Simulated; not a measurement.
Consider the redistribution: `CC([SiH3])BF` + `[SiH3][SiH2]OBCl` → `FBO[SiH2][SiH3]` + `CC([SiH3])BCl`.

Calculated with an electronic-structure code (gas phase, PBE0-D4/def2-TZVP geometries, no zero-point term in ΔE). CCSD(T)/CBS is the MP2 limit (def2-TZVPP, def2-QZVPP) plus CCSD(T) − MP2 in def2-TZVPP, frozen cores. Functionals use def2-TZVPP. Each species was taken in one conformer, which may not be the lowest.

```json
{"species": "`CC([SiH3])BF`", "ωB97M-V energy (Eh)": "-495.24173"}
{"species": "`[SiH3][SiH2]OBCl`", "ωB97M-V energy (Eh)": "-1142.94699"}
{"species": "`FBO[SiH2][SiH3]`", "ωB97M-V energy (Eh)": "-782.64138"}
{"species": "`CC([SiH3])BCl`", "ωB97M-V energy (Eh)": "-855.55267"}
```

Task: Work out ΔE.

Result: ΔE = (-782.64138) + (-855.55267) − (-495.24173) − (-1142.94699) = -0.00533 Eh = -3.3 kcal/mol. CCSD(T)/CBS gives -3.6 kcal/mol.

Largest T1 diagnostic among the species: 0.013.

The D4 term adds −0.8 kcal/mol with B3LYP and −0.4 kcal/mol with PBE0; it sums over pairs of atoms, weighted by their polarisabilities, and B3LYP, whose exchange is more repulsive, gets the larger term.

B3LYP here is the variant with VWN-RPA as its local correlation; programs differ in this.

Wall times of runs on species here (11 to 13 atoms): PBE0-D4/def2-TZVPP single point (4 runs), 3 to 5.5 s each; PBE0-D4/def2-TZVP vibrational analysis, 2.5 min. They ran on 4 threads of various Arm Neoverse and Intel Xeon processors. The hosts were shared, so the times are rough. The program was a development build.
